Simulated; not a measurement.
# Nudged elastic band run: ClF₂H₄OPZr

Input:

```yaml
crystal:
  periodic: [false, false, false]
  atoms:
    - { symbol: Zr, position_ang: [0.186171, -0.293845, 0.156042] }
    - { symbol: Cl, position_ang: [0.540857, -0.108173, 2.48781] }
    - { symbol: O, position_ang: [1.86377, -0.435031, -0.698322] }
    - { symbol: H, position_ang: [2.713117, -0.503579, -1.118195] }
    - { symbol: F, position_ang: [-0.686509, 1.248809, -0.525426] }
    - { symbol: F, position_ang: [-0.811532, -1.854876, -0.259661] }
    - { symbol: P, position_ang: [-3.536511, -0.038593, 1.578509] }
    - { symbol: H, position_ang: [-3.244269, -0.14864, 0.19679] }
    - { symbol: H, position_ang: [-2.680694, -1.101698, 1.960159] }
    - { symbol: H, position_ang: [-2.5721, 0.971427, 1.816896] }
basis:
  gaussian: { orbitals: def2-SVP }
hamiltonian:
  xc: { name: BHLYP }
  dispersion: d4
neb:
  order_check: false
  images: 5
  f_tol: 0.05
  max_iterations: 60
  final_atoms:
    - { symbol: Zr, position_ang: [-0.54207983, -0.19311709, -0.37147443] }
    - { symbol: Cl, position_ang: [0.05999974, 1.76280447, 2.04293754] }
    - { symbol: O, position_ang: [1.10920138, -0.91466032, 0.22505552] }
    - { symbol: H, position_ang: [1.99944083, -1.1662872, 0.44001275] }
    - { symbol: F, position_ang: [-0.6361258, 1.56736443, -1.09450748] }
    - { symbol: F, position_ang: [-1.09870023, -1.2964662, -1.80770998] }
    - { symbol: P, position_ang: [-2.36388714, -0.68275214, 1.4981168] }
    - { symbol: H, position_ang: [-3.48818645, -0.36637474, 0.69297149] }
    - { symbol: H, position_ang: [-2.4206597, -2.08252006, 1.28195711] }
    - { symbol: H, position_ang: [-0.84670281, 1.10780984, 2.68724268] }
  initial_path:
    images:
      - { positions_ang: [[0.186171, -0.293845, 0.156042], [0.540857, -0.108173, 2.48781], [1.86377, -0.435031, -0.698322], [2.713117, -0.503579, -1.118195], [-0.686509, 1.248809, -0.525426], [-0.811532, -1.854876, -0.259661], [-3.536511, -0.038593, 1.578509], [-3.244269, -0.14864, 0.19679], [-2.680694, -1.101698, 1.960159], [-2.5721, 0.971427, 1.816896]] }
      - { positions_ang: [[0.12456237, -0.20547402, 0.10108114], [0.36359134, -0.05105127, 2.61176551], [1.89295425, -0.31540153, -0.69962203], [2.56044504, -0.68089196, -1.00848179], [-0.76170814, 1.35820234, -0.58944448], [-0.85895, -1.78741093, -0.37773335], [-3.26420257, -0.0138617, 1.35296721], [-3.32934514, -0.38741108, 0.17423501], [-2.71087876, -0.85011511, 2.0628998], [-2.24416839, 0.66921626, 1.96693497]] }
      - { positions_ang: [[0.06295375, -0.11710303, 0.04612029], [0.18632569, 0.00607046, 2.73572103], [1.92213851, -0.19577206, -0.70092205], [2.40777308, -0.85820492, -0.89876858], [-0.83690728, 1.46759567, -0.65346296], [-0.906368, -1.71994585, -0.49580571], [-2.99189415, 0.0108696, 1.12742543], [-3.41442129, -0.62618217, 0.15168002], [-2.74106353, -0.59853222, 2.1656406], [-1.91623679, 0.36700552, 2.11697394]] }
      - { positions_ang: [[0.00134512, -0.02873205, -0.00884057], [0.00906003, 0.06319218, 2.85967654], [1.95132276, -0.07614259, -0.70222208], [2.25510112, -1.03551788, -0.78905537], [-0.91210643, 1.57698901, -0.71748145], [-0.95378599, -1.65248078, -0.61387806], [-2.71958572, 0.03560091, 0.90188364], [-3.49949743, -0.86495325, 0.12912503], [-2.77124829, -0.34694934, 2.2683814], [-1.58830518, 0.06479478, 2.2670129]] }
      - { positions_ang: [[-0.17979653, -0.08352706, -0.12971852], [0.02603993, 0.62972961, 2.58743021], [1.67061564, -0.3556485, -0.39312954], [2.16988103, -1.07910765, -0.379366], [-0.82011288, 1.57378082, -0.84315679], [-1.00209074, -1.53380925, -1.01182203], [-2.60101953, -0.20385011, 1.10062803], [-3.4957271, -0.69876041, 0.31707385], [-2.65438542, -0.92547291, 1.93957331], [-1.34110439, 0.41246647, 2.4070895]] }
      - { positions_ang: [[-0.36093818, -0.13832208, -0.25059648], [0.04301984, 1.19626704, 2.31518387], [1.38990851, -0.63515441, -0.08403701], [2.08466093, -1.12269743, 0.03032338], [-0.72811934, 1.57057262, -0.96883214], [-1.05039548, -1.41513772, -1.40976601], [-2.48245334, -0.44330113, 1.29937241], [-3.49195677, -0.53256758, 0.50502267], [-2.53752256, -1.50399649, 1.61076521], [-1.0939036, 0.76013816, 2.54716609]] }
      - { positions_ang: [[-0.54207983, -0.19311709, -0.37147443], [0.05999974, 1.76280447, 2.04293754], [1.10920138, -0.91466032, 0.22505552], [1.99944083, -1.1662872, 0.44001275], [-0.6361258, 1.56736443, -1.09450748], [-1.09870023, -1.2964662, -1.80770998], [-2.36388714, -0.68275214, 1.4981168], [-3.48818645, -0.36637474, 0.69297149], [-2.4206597, -2.08252006, 1.28195711], [-0.84670281, 1.10780984, 2.68724268]] }
```

Run as:

```bash
$ dft run input.yaml --threads 4 --pin off --max-ram 5120MiB --backend cpu --events-out ev --progress --plain --runs-dir out
```

Output, in part (warnings, iteration lines):

```
NEB end point (image 0): max|allowed force component| = 2.581e-2 eV/Å (the criterion of neb.relax_end_points is 1.000e-2)
NEB end point (image 6): max|allowed force component| = 2.006e-2 eV/Å (the criterion of neb.relax_end_points is 1.000e-2)
NEB iter   1: max|band force component| = 1.441e1 eV/Å  barrier→ = 5.8707 eV  barrier← = 4.3114 eV  Δτ_max = 0.2000 Å  (209 SCF iters)
NEB iter   2: max|band force component| = 5.117e0 eV/Å  barrier→ = 3.3624 eV  barrier← = 1.8030 eV  Δτ_max = 0.2000 Å  (188 SCF iters)
NEB iter   3: max|band force component| = 1.978e0 eV/Å  barrier→ = 2.9205 eV  barrier← = 1.3612 eV  Δτ_max = 0.2000 Å  (177 SCF iters)
NEB iter   4: max|band force component| = 1.137e0 eV/Å  barrier→ = 2.6300 eV  barrier← = 1.0707 eV  Δτ_max = 0.2000 Å  (164 SCF iters)
NEB iter   5: max|band force component| = 7.781e-1 eV/Å  barrier→ = 2.4327 eV  barrier← = 0.8734 eV  Δτ_max = 0.2000 Å  (164 SCF iters)
NEB iter   6: max|band force component| = 1.793e0 eV/Å  barrier→ = 2.3714 eV  barrier← = 0.8121 eV  Δτ_max = 0.1014 Å  (165 SCF iters)
NEB iter   7: max|band force component| = 6.469e-1 eV/Å  barrier→ = 2.3107 eV  barrier← = 0.7514 eV  Δτ_max = 0.2000 Å  (169 SCF iters)
NEB iter   8: max|band force component| = 9.915e-1 eV/Å  barrier→ = 2.2484 eV  barrier← = 0.6891 eV  Δτ_max = 0.1007 Å  (164 SCF iters)
NEB iter   9: max|band force component| = 5.841e-1 eV/Å  barrier→ = 2.1981 eV  barrier← = 0.6388 eV  Δτ_max = 0.1004 Å  (166 SCF iters)
NEB iter  10: max|band force component| = 3.588e-1 eV/Å  barrier→ = 2.1379 eV  barrier← = 0.5786 eV  CI = image 3  Δτ_max = 0.1011 Å  (167 SCF iters)
NEB iter  11: max|band force component| = 4.830e-1 eV/Å  barrier→ = 2.1244 eV  barrier← = 0.5651 eV  CI = image 3  Δτ_max = 0.0501 Å  (164 SCF iters)
NEB iter  12: max|band force component| = 7.073e-1 eV/Å  barrier→ = 2.1249 eV  barrier← = 0.5656 eV  CI = image 3  Δτ_max = 0.0507 Å  (170 SCF iters)
NEB iter  13: max|band force component| = 8.367e-1 eV/Å  barrier→ = 2.1235 eV  barrier← = 0.5641 eV  CI = image 3  Δτ_max = 0.1019 Å  (170 SCF iters)
NEB iter  14: max|band force component| = 9.447e-1 eV/Å  barrier→ = 2.1101 eV  barrier← = 0.5507 eV  CI = image 3  Δτ_max = 0.1998 Å  (167 SCF iters)
NEB iter  15: max|band force component| = 9.967e-1 eV/Å  barrier→ = 2.0557 eV  barrier← = 0.4964 eV  CI = image 3  Δτ_max = 0.1995 Å  (167 SCF iters)
NEB iter  16: max|band force component| = 1.000e0 eV/Å  barrier→ = 2.0020 eV  barrier← = 0.4427 eV  CI = image 3  Δτ_max = 0.2000 Å  (166 SCF iters)
NEB iter  17: max|band force component| = 1.000e0 eV/Å  barrier→ = 1.9415 eV  barrier← = 0.3822 eV  CI = image 3  Δτ_max = 0.2000 Å  (164 SCF iters)
NEB iter  18: max|band force component| = 9.416e-1 eV/Å  barrier→ = 1.8902 eV  barrier← = 0.3309 eV  CI = image 3  Δτ_max = 0.1987 Å  (164 SCF iters)
NEB iter  19: max|band force component| = 1.061e0 eV/Å  barrier→ = 1.8538 eV  barrier← = 0.2945 eV  CI = image 3  Δτ_max = 0.2000 Å  (163 SCF iters)
NEB iter  20: max|band force component| = 1.247e0 eV/Å  barrier→ = 1.8990 eV  barrier← = 0.3397 eV  CI = image 3  Δτ_max = 0.2000 Å  (162 SCF iters)
NEB iter  21: max|band force component| = 1.242e0 eV/Å  barrier→ = 1.9872 eV  barrier← = 0.4279 eV  CI = image 3  Δτ_max = 0.1992 Å  (165 SCF iters)
NEB iter  22: max|band force component| = 5.058e-1 eV/Å  barrier→ = 1.9835 eV  barrier← = 0.4242 eV  CI = image 3  Δτ_max = 0.1967 Å  (165 SCF iters)
NEB iter  23: max|band force component| = 3.712e-1 eV/Å  barrier→ = 1.9550 eV  barrier← = 0.3956 eV  CI = image 3  Δτ_max = 0.1978 Å  (163 SCF iters)
NEB iter  24: max|band force component| = 3.012e-1 eV/Å  barrier→ = 1.9419 eV  barrier← = 0.3826 eV  CI = image 3  Δτ_max = 0.2000 Å  (163 SCF iters)
NEB iter  25: max|band force component| = 2.697e-1 eV/Å  barrier→ = 1.9305 eV  barrier← = 0.3711 eV  CI = image 3  Δτ_max = 0.1941 Å  (166 SCF iters)
NEB iter  26: max|band force component| = 2.464e-1 eV/Å  barrier→ = 1.9229 eV  barrier← = 0.3636 eV  CI = image 3  Δτ_max = 0.0945 Å  (165 SCF iters)
NEB iter  27: max|band force component| = 2.435e-1 eV/Å  barrier→ = 1.9168 eV  barrier← = 0.3575 eV  CI = image 3  Δτ_max = 0.0473 Å  (167 SCF iters)
NEB iter  28: max|band force component| = 2.036e-1 eV/Å  barrier→ = 1.9087 eV  barrier← = 0.3494 eV  CI = image 3  Δτ_max = 0.0473 Å  (169 SCF iters)
NEB iter  29: max|band force component| = 1.599e-1 eV/Å  barrier→ = 1.9059 eV  barrier← = 0.3466 eV  CI = image 3  Δτ_max = 0.0475 Å  (167 SCF iters)
NEB iter  30: max|band force component| = 1.291e-1 eV/Å  barrier→ = 1.9007 eV  barrier← = 0.3414 eV  CI = image 3  Δτ_max = 0.0471 Å  (168 SCF iters)
NEB iter  31: max|band force component| = 1.458e-1 eV/Å  barrier→ = 1.8958 eV  barrier← = 0.3365 eV  CI = image 3  Δτ_max = 0.0472 Å  (168 SCF iters)
NEB iter  32: max|band force component| = 2.828e-1 eV/Å  barrier→ = 1.8883 eV  barrier← = 0.3290 eV  CI = image 3  Δτ_max = 0.0473 Å  (166 SCF iters)
NEB iter  33: max|band force component| = 3.449e-1 eV/Å  barrier→ = 1.8779 eV  barrier← = 0.3186 eV  CI = image 3  Δτ_max = 0.0472 Å  (165 SCF iters)
NEB iter  34: max|band force component| = 5.042e-1 eV/Å  barrier→ = 1.8755 eV  barrier← = 0.3161 eV  CI = image 3  Δτ_max = 0.0944 Å  (168 SCF iters)
NEB iter  35: max|band force component| = 7.507e-1 eV/Å  barrier→ = 1.9465 eV  barrier← = 0.3872 eV  CI = image 3  Δτ_max = 0.0473 Å  (168 SCF iters)
NEB iter  36: max|band force component| = 8.283e-1 eV/Å  barrier→ = 1.9306 eV  barrier← = 0.3713 eV  CI = image 3  Δτ_max = 0.0954 Å  (168 SCF iters)
NEB iter  37: max|band force component| = 7.427e-1 eV/Å  barrier→ = 1.8766 eV  barrier← = 0.3173 eV  CI = image 3  Δτ_max = 0.1893 Å  (165 SCF iters)
NEB iter  38: max|band force component| = 5.250e-1 eV/Å  barrier→ = 1.7925 eV  barrier← = 0.2332 eV  CI = image 3  Δτ_max = 0.1917 Å  (164 SCF iters)
NEB iter  39: max|band force component| = 5.021e-1 eV/Å  barrier→ = 1.7521 eV  barrier← = 0.1928 eV  CI = image 3  Δτ_max = 0.2000 Å  (163 SCF iters)
NEB iter  40: max|band force component| = 6.505e-1 eV/Å  barrier→ = 1.7478 eV  barrier← = 0.1885 eV  CI = image 3  Δτ_max = 0.2000 Å  (167 SCF iters)
NEB iter  41: max|band force component| = 7.763e-1 eV/Å  barrier→ = 1.7645 eV  barrier← = 0.2052 eV  CI = image 3  Δτ_max = 0.2000 Å  (166 SCF iters)
NEB iter  42: max|band force component| = 7.706e-1 eV/Å  barrier→ = 1.7479 eV  barrier← = 0.1886 eV  CI = image 3  Δτ_max = 0.2000 Å  (167 SCF iters)
NEB iter  43: max|band force component| = 8.441e-1 eV/Å  barrier→ = 1.7648 eV  barrier← = 0.2054 eV  CI = image 3  Δτ_max = 0.2000 Å  (170 SCF iters)
NEB iter  44: max|band force component| = 9.315e-1 eV/Å  barrier→ = 1.7642 eV  barrier← = 0.2049 eV  CI = image 4  Δτ_max = 0.2000 Å  (168 SCF iters)
NEB iter  45: max|band force component| = 2.062e0 eV/Å  barrier→ = 1.8620 eV  barrier← = 0.3027 eV  CI = image 3  Δτ_max = 0.0972 Å  (164 SCF iters)
NEB iter  46: max|band force component| = 1.536e0 eV/Å  barrier→ = 1.7649 eV  barrier← = 0.2056 eV  CI = image 4  Δτ_max = 0.2000 Å  (161 SCF iters)
NEB iter  47: max|band force component| = 1.851e0 eV/Å  barrier→ = 1.8794 eV  barrier← = 0.3201 eV  CI = image 3  Δτ_max = 0.1001 Å  (169 SCF iters)
NEB iter  48: max|band force component| = 1.559e0 eV/Å  barrier→ = 1.8075 eV  barrier← = 0.2482 eV  CI = image 3  Δτ_max = 0.2000 Å  (171 SCF iters)
NEB iter  49: max|band force component| = 1.350e0 eV/Å  barrier→ = 1.7204 eV  barrier← = 0.1611 eV  CI = image 4  Δτ_max = 0.2000 Å  (169 SCF iters)
NEB iter  50: max|band force component| = 4.740e-1 eV/Å  barrier→ = 1.7642 eV  barrier← = 0.2049 eV  CI = image 4  Δτ_max = 0.1999 Å  (161 SCF iters)
NEB iter  51: max|band force component| = 3.460e-1 eV/Å  barrier→ = 1.7952 eV  barrier← = 0.2359 eV  CI = image 4  Δτ_max = 0.2000 Å  (160 SCF iters)
NEB iter  52: max|band force component| = 1.405e0 eV/Å  barrier→ = 1.7654 eV  barrier← = 0.2061 eV  CI = image 3  Δτ_max = 0.1999 Å  (168 SCF iters)
NEB iter  53: max|band force component| = 1.270e0 eV/Å  barrier→ = 1.7177 eV  barrier← = 0.1584 eV  CI = image 4  Δτ_max = 0.2000 Å  (158 SCF iters)
NEB iter  54: max|band force component| = 5.296e-1 eV/Å  barrier→ = 1.7988 eV  barrier← = 0.2395 eV  CI = image 3  Δτ_max = 0.1968 Å  (161 SCF iters)
NEB iter  55: max|band force component| = 2.374e-1 eV/Å  barrier→ = 1.7353 eV  barrier← = 0.1760 eV  CI = image 3  Δτ_max = 0.2000 Å  (156 SCF iters)
NEB iter  56: max|band force component| = 3.845e-1 eV/Å  barrier→ = 1.7544 eV  barrier← = 0.1951 eV  CI = image 3  Δτ_max = 0.1008 Å  (159 SCF iters)
NEB iter  57: max|band force component| = 3.911e-1 eV/Å  barrier→ = 1.7453 eV  barrier← = 0.1860 eV  CI = image 3  Δτ_max = 0.2000 Å  (162 SCF iters)
NEB iter  58: max|band force component| = 4.055e-1 eV/Å  barrier→ = 1.7487 eV  barrier← = 0.1894 eV  CI = image 3  Δτ_max = 0.2000 Å  (168 SCF iters)
NEB iter  59: max|band force component| = 3.717e-1 eV/Å  barrier→ = 1.7520 eV  barrier← = 0.1927 eV  CI = image 3  Δτ_max = 0.2000 Å  (169 SCF iters)
NEB iter  60: max|band force component| = 3.377e-1 eV/Å  barrier→ = 1.7629 eV  barrier← = 0.2035 eV  CI = image 3  Δτ_max = 0.2000 Å  (148 SCF iters)
Error: NEB band did not converge after 60 iterations: max|band force component| = 3.38e-1 eV/Å (threshold 5.0e-2); raise `neb.max_iterations` in a new run, which can start from the last band evaluated (`neb.initial_path`, with `crystal.atoms` and `neb.final_atoms` set to its first and last images), …
```

The run ended unconverged. The band didn't meet its force threshold, so its energies are provisional: the largest band force was still 0.34 eV/Å, and over the last iterations the top moved between 1.75 and 1.76 eV. Neighbouring images lie up to 4.3 Å apart, so the band is torn or far too coarse. Inner images lie below an end point, which means an intermediate or an end that isn't the lowest structure nearby. The orbitals stay closed-shell, which can raise the energy where a bond breaks towards radicals; this wasn't checked here.

Final band (atoms are numbered from 1 in the order of the input):

```csv
image,path coordinate (Å),energy (kcal/mol),P7–H10 (Å),Zr1–P7 (Å),Cl2–H10 (Å)
0,0.00,0.0,1.42,3.99,3.36
1,4.27,0.9,1.41,4.37,3.13
2,8.55,-7.8,1.41,2.99,4.02
3,12.82,40.7,2.59,2.69,1.28
4,16.28,36.4,2.60,2.65,1.29
5,19.74,38.8,2.60,2.64,1.29
6,23.21,36.0,2.63,2.66,1.29
```

Run time: 5.4 min on 4 threads of AMD EPYC 9B45 (Zen 5), with other jobs on the host, peak memory 0.37 GiB.
